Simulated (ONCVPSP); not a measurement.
Hardness and transferability of assorted potentials

Generated with ld1.x 7.5 (TM, RRKJ, ultrasoft, PAW), atompaw 4.2 or ONCVPSP 4.0.1. The cutoff is in Ry: for ld1.x and atompaw files where the sum of valence levels is converged to 10 mRy in a Bessel basis, for ONCV files where the hardest occupied wave has 1 mHa per electron of residual kinetic energy. The error is the largest all-electron minus pseudo excitation energy over each file’s own test configurations (ionisations up to +4, promotions, holes and added fractions of an electron), all of which were solved. The labels leave out finer settings (local radius, basis sizes, second energies), which also bear on the numbers. Spin-polarised tests are not counted. The rows are a selection from randomly drawn settings: files with unsolved tests, undetermined cutoffs or missed reference levels are left out.

A true bound ghost makes a file unfit for plane-wave use even where its test errors are small: the radial tests pick states by their node count and pass the ghost by.

| element | potential | cutoff (Ry) | largest error (meV) | bound ghosts |
| --- | --- | --- | --- | --- |
| S | ONCV, Wu-Cohen, scalar-relativistic, rc 1.15/1.30/1.30 (spd), local smoothed, core correction yes, reference 3s2 3p4, qcut 5.4/5.4/6.3, projectors 2/2/2 | 293 | -6.3 | s |
| Cl | ONCV, PBE, scalar-relativistic, rc 1.35/1.05/1.40 (spd), local smoothed, core correction yes, reference 3s1.75 3p5.25, qcut 6.1/7.4/7.2, projectors 2/3/2 | 316 | +2.1 | p |
| Sc | ONCV, PBE, scalar-relativistic, rc 1.60/1.40/1.75 (spd), local smoothed, core correction no, reference 3s2 3p6 3d1, qcut 6.7/10.9/8.5, projectors 2/2/1 | 55 | -101 | none |
| Mn | ONCV, PBE, scalar-relativistic, rc 1.55/1.15/1.75 (spd), local smoothed, core correction yes, reference 3s2 3p6 3d5 4s2, qcut 6/14.7/7.6, projectors 2/3/2 | 80 | -683 | none |
| Mn | ONCV, Wu-Cohen, scalar-relativistic, rc 1.50/1.10/1.30 (spd), local smoothed, core correction yes, reference 3s2 3p6 3d5 4s2, qcut 9.4/15.5/9.5, projectors 2/2/2 | 141 | -256 | none |
| Rb | ONCV, PBE, scalar-relativistic, rc 2.50/1.80/2.25 (spd), local smoothed, core correction no, reference 4s2 4p6 5s0.75, qcut 5.3/3.9/3.8, projectors 2/2/2 | 21 | -138 | none |
| Au | ONCV, PBE, scalar-relativistic, rc 1.50/1.52/2.30 (spd), local smoothed, core correction yes, reference 5s2 5p6 5d10 6s1, qcut 10.5/8.6/5.9, projectors 3/2/2 | 67 | +38 | none |
| Po | ONCV, PBE, scalar-relativistic, rc 1.75/2.10/1.35/1.90 (spdf), local smoothed, core correction yes, reference 5d10 6s2 6p3, qcut 3.5/3.2/10.3/5.3, projectors 3/3/3/2 | 90 | -17 | s |
| Rn | ONCV, PBE, scalar-relativistic, rc 1.16/1.30/1.65 (spd), local smoothed, core correction yes, reference 5s2 5p6 5d10 6s2 6p6, qcut 7.9/10.3/11.6, projectors 2/3/3 | 138 | -31 | s |

(1) Fill in the row for Md: ONCV, PBEsol, scalar-relativistic, rc 2.15/1.55/2.15/1.25 (spdf), local smoothed, core correction yes, reference 5f13 6s2 6p6 7s2, qcut 4.4/5.4/4.2/16.4, projectors 2/2/2/2.

Answers

(1) cutoff 168 Ry, largest error -14 meV, bound ghosts: none.

Run times: 10 timed runs behind this took 2.8 to 7.8 s of wall time each (median 4 s), on one thread (processor not recorded).
